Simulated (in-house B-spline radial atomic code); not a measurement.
Orbital energies and mean radii along the 31-electron series, configuration 1s2 2s2 2p6 3s2 3p6 3d10 4s2 4p1/2(1). The effective charge is n√(-2ε), a non-relativistic measure. Computed with an all-electron radial atomic-structure program (B-spline basis): Dirac-Hartree-Fock, jj configuration that fills j = l - 1/2 first, finite nuclei.

For ions that NIST doesn't list, the configuration is carried over from the isoelectronic series.

```
  ion    Z  energy of 4s1/2 (Eh)  mean radius of 4s1/2 (bohr)  energy of 3p3/2 (Eh)  mean radius of 3p3/2 (bohr)  energy of 4p1/2 (Eh)  mean radius of 4p1/2 (bohr)  energy of 3d3/2 (Eh)  mean radius of 3d3/2 (bohr)  effective charge of 4s1/2
Ds79+  110               -277.81                      0.21625                -457.8                      0.12175               -270.79                      0.21024               -432.75                      0.10375                     94.286
Rg80+  111                -285.5                      0.21298               -468.55                      0.12036               -278.39                      0.20695               -443.16                      0.10252                     95.583
Cn81+  112                     ?                            ?                     ?                            ?                     ?                            ?                     ?                            ?                          ?
Fl83+  114                     ?                            ?                     ?                            ?                     ?                            ?                     ?                            ?                          ?
Mc84+  115               -317.97                      0.20042               -512.87                      0.11508               -310.55                      0.19424               -486.16                     0.097818                     100.87
Lv85+  116               -326.54                      0.19739                -524.3                      0.11383               -319.07                      0.19116               -497.25                     0.096699                     102.22
Ts86+  117                -335.3                       0.1944               -535.86                      0.11259                -327.8                      0.18812               -508.47                     0.095601                     103.58
Og87+  118               -344.26                      0.19146               -547.56                      0.11138               -336.73                      0.18512               -519.83                     0.094524                     104.96
```

Fill in the row of Cn81+.

energy of 4s1/2 (Eh): -293.36; mean radius of 4s1/2 (bohr): 0.20977; energy of 3p3/2 (Eh): -479.42; mean radius of 3p3/2 (bohr): 0.119; energy of 4p1/2 (Eh): -286.16; mean radius of 4p1/2 (bohr): 0.2037; energy of 3d3/2 (Eh): -453.71; mean radius of 3d3/2 (bohr): 0.10131; effective charge of 4s1/2: 96.889.

Fill in the row of Fl83+.

energy of 4s1/2 (Eh): -309.59; mean radius of 4s1/2 (bohr): 0.20349; energy of 3p3/2 (Eh): -501.59; mean radius of 3p3/2 (bohr): 0.11637; energy of 4p1/2 (Eh): -302.23; mean radius of 4p1/2 (bohr): 0.19735; energy of 3d3/2 (Eh): -475.21; mean radius of 3d3/2 (bohr): 0.098959; effective charge of 4s1/2: 99.533.

How does the screening of 4s1/2 change?

Z less the effective charge goes from 15.71 at Z = 110 to 13.04 at Z = 118.

Timing: 8 timed runs behind this needed 0.28 to 0.45 s of wall time each (median 0.4 s), on one thread (processor not recorded).
